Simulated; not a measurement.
BH3InN. Charge 0, multiplicity 1. In: def2 effective core potential. The bonds changed during the relaxation, so this is another structure than the one it started from.

```xyz
6

B    -0.141    0.496   -0.455
N    -0.266   -0.370    0.612
In    1.550   -1.506    0.558
H    -0.945    1.322   -0.795
H    -1.094   -0.345    1.191
H     0.895    0.403   -1.111
```

Question: What are the harmonic wavenumbers in cm⁻¹ at PBE0-D4/def2-TZVP (finite differences of forces, unscaled)? (An estimate is asked.)

Answer: the program gave: 175, 289, 438, 851, 860, 987, 1140, 1183, 1396, 2363, 2580, 3603.

Question: Is this a minimum?

Answer: Yes, all 12 modes are real.

Question: Give the ideal-gas thermochemistry at 298.15 K and 1 bar (rigid rotor, harmonic oscillator; point group Cs, symmetry number 1).

Answer: Zero-point energy 94.9 kJ/mol; H(298) − E = 108.8 kJ/mol; entropy 293.5 J/(mol·K), of which translation 170.7, rotation 100.8, vibration 22.0; G(298) − E = 21.3 kJ/mol.

Question: And at 400, 500, 600, 800 and 1000 K?

Answer: 
```tsv
T (K)	H − E (kJ/mol)	S (J/mol/K)	G − E (kJ/mol)
400	115.7	313.4	-9.6
500	123.5	330.6	-41.8
600	132.0	346.1	-75.7
800	150.8	373.1	-147.7
1000	171.4	396.0	-224.6
```

Question: Rotational constants (cm⁻¹)?

Answer: 1.191, 0.1241, 0.1124.

Wall times of runs on this molecule (6 atoms): PBE0-D4/def2-TZVP relaxation, 20 s; PBE0-D4/def2-TZVP vibrational analysis, 61 s. They ran on 2 threads of Arm Neoverse V1. The hosts were shared, and the program was a development build.
